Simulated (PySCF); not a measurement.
C$_{2}$H$_{10}$Al$_{2}$, singlet, geometry from GFN2-xTB (such geometries of metal compounds can be far from the true shape). Base run: M06/def2-SV(P) run with PySCF.

The PySCF input:
```python
from pyscf import gto, scf, dft

mol = gto.M(
    atom='''
Al    1.28736537   -0.01642584    0.22825477
Al   -1.29083694    0.01525372    0.20781473
C     0.02296813    1.65687461   -0.32912975
H     0.89539828    2.29703449   -0.10511443
H    -0.83691170    2.31832018   -0.11884823
H     0.03035899    1.54625732   -1.43281829
H     1.69750573   -0.02562045    1.72313156
H     2.40877121   -0.02718069   -0.84858799
C    -0.01765425   -1.65508046   -0.33835543
H    -0.89351296   -2.29639794   -0.13170284
H     0.83879701   -2.31768363   -0.11796905
H    -0.00747711   -1.53853160   -1.44141118
H    -1.72472561    0.01643009    1.69600003
H    -2.39495672    0.03184494   -0.88667205
''',
    basis='def2-sv(p)',
    verbose=4,
)

mf = dft.RKS(mol)
mf.xc = 'm06'
mf.kernel()
mf.analyze()
```

Each row names what was changed in the base input (with any setting that the change needs).

| change | ΔE vs base (µEh) | grid points | electrons on the grid |
|---|---|---|---|
| base | 0.0 | 164680 | 48.00002 |
| grids.prune = dft.gen_grid.treutler_prune | 23.6 | 143944 | 48.00003 |
| grids.atom_grid = (75, 302) | -59.6 | 203920 | 47.99997 |
| grids.prune = off | -0.2 | 265744 | 48.00003 |
| grids.level = 7 | 45.0 | 846720 | 48.00000 |
| grids.atom_grid = (99, 590) | 61.3 | 454264 | 48.00000 |
| grids.level = 0 | -4193 | 11624 | 47.98423 |
| grids.level = 4 | 62.3 | 271680 | 48.00000 |
| grids.level = 2 | -8.0 | 99920 | 47.99995 |
| grids.radi_method = delley | 75.6 | 176032 | 48.00002 |
| grids.atom_grid = (30, 110) | 3556 | 34464 | 48.00248 |
